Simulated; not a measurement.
All-electron atom: neutral holmium in [Kr] 4d10 4f11 5s1 5p6 6s2 5d1 (not the ground configuration). All-electron calculation, Dirac Kohn-Sham, LDA (Slater exchange, VWN5 correlation), spin-unpolarised, spherical densities, point nucleus; open shells are shared between the two j in proportion to 2j + 1. Program: a radial shooting solver on a logarithmic mesh with Libxc functionals.

Spin-orbit splittings of the eigenvalues, e(l+1/2) - e(l-1/2), with zeta = 2 splitting/(2l+1) and mean radii in bohr:

| shell | occ. | splitting (eV) | zeta (eV) | <r> j=l-1/2 | <r> j=l+1/2 |
|---|---|---|---|---|---|
| 2p | 6 | 856.0 | 570.7 | 0.07292 | 0.08009 |
| 3p | 6 | 178.7 | 119.2 | 0.2193 | 0.2328 |
| 3d | 10 | 39.09 | 15.64 | 0.2054 | 0.2096 |
| 4p | 6 | 40.24 | 26.83 | 0.5288 | 0.5602 |
| 4d | 10 | 7.298 | 2.919 | 0.5906 | 0.6017 |
| 4f | 11 | 0.9974 | 0.2850 | 0.8182 | 0.8352 |
| 5p | 6 | 5.293 | 3.529 | 1.422 | 1.528 |
| 5d | 1 | 0.2965 | 0.1186 | 2.750 | 2.871 |
| 6p | 0 | 0.2943 | 0.1962 | 5.149 | 5.558 |

Timing: the calculation behind this took 0.28 s of wall time on one thread of Arm Neoverse N1. The host was shared, so the time is rough.
